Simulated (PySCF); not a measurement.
Spin-orbit coupling and the third ionisation energy along the 6p block

Two-component X2C-1e calculated with PySCF 2.14: MP2 on generalised Hartree-Fock spinors (GMP2), with spin-orbit coupling off and on (screened by Boettger's factors); no Breit or QED terms. Values in eV; the references (NIST) lie between the lowest levels. Elements whose determinants are no pure J levels are left out.

```tsv
element	configurations	spin-free	with spin-orbit	shift	reference
Tl (x2c-QZVPPall-2c, [Kr] 4d10 4f14 frozen)	[Xe] 4f14 5d10 6s1 → [Xe] 4f14 5d10	29.898	29.927	0.029	29.852
Pb (x2c-QZVPPall-2c, [Kr] 4d10 4f14 frozen)	[Xe] 4f14 5d10 6s2 → [Xe] 4f14 5d10 6s1	32.024	32.057	0.033	31.937
Bi (x2c-QZVPPall-2c, [Kr] 4d10 4f14 frozen)	[Xe] 4f14 5d10 6s2 6p1 → [Xe] 4f14 5d10 6s2	23.521	25.394	1.873	25.571
Po (x2c-QZVPPall-2c, [Kr] 4d10 4f14 frozen)	[Xe] 4f14 5d10 6s2 6p2 → [Xe] 4f14 5d10 6s2 6p1	26.201	27.336	1.135	27.3 ± 0.7 (s)
Rn (x2c-QZVPPall-2c, [Kr] 4d10 4f14 frozen)	[Xe] 4f14 5d10 6s2 6p4 → [Xe] 4f14 5d10 6s2 6p3	28.477	28.483	0.006	29.4 ± 1 (s)
```

The largest shift is at Bi, 1.873 eV, where spin-orbit coupling lowers the species with more electrons by more than the one with fewer (starting occupations 6p1/2^1 and closed).

What remains against the references is mostly the basis and correlation beyond MP2. References marked (s) are semi-empirical, (t) theoretical.
